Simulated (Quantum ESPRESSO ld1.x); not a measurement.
Results of a calculation; reference values are marked as such.
All-electron atom: Nb2+ in [Kr] 4d3. Code: ld1.x of Quantum ESPRESSO 7.5. Model: scalar-relativistic Kohn-Sham, PBE, spin-unpolarised, spherical densities, point nucleus.

Normalised radial functions P(r) = r R(r), r in bohr:

```
   r/bohr * 3s, o 3p (the largest magnitude, 1.68, reaches the edge; | marks zero, & curves that meet)
 0.003633                             o   *
 0.004769                             o    *
  0.00626                             |o    *
 0.008217                             |o     *
  0.01079                             |o      *
  0.01416                             | o      *
  0.01858                             |  o     *
  0.02439                             |    o  *
  0.03201                             |     *o
  0.04202                             | *       o
  0.05516                         *   |           o
   0.0724                   *         |             o
  0.09503               *             |             o
   0.1247               *             |         o
   0.1637                      *      | o
   0.2149                   o         |     *
   0.2821        o                    |                   *
   0.3703   o                         |                          *
    0.486     o                       |                        *
   0.6379             o               |               *
   0.8373                     o       |      *
    1.099                           o | *
    1.443                            o*
    1.894                             &
    2.485                             &
    3.262                             &
    4.282                             &
    5.621                             &
```

3s: eigenvalue -456.66 eV, 2 radial nodes at r = 0.0461, 0.192 bohr, <r> = 0.443 bohr, 90 % of the charge inside 0.655 bohr. 3p: eigenvalue -364.55 eV, 1 radial node at r = 0.171 bohr, <r> = 0.446 bohr, 90 % of the charge inside 0.674 bohr.

Cost: the run behind this took 1.3 s of wall time on one thread (processor not recorded).
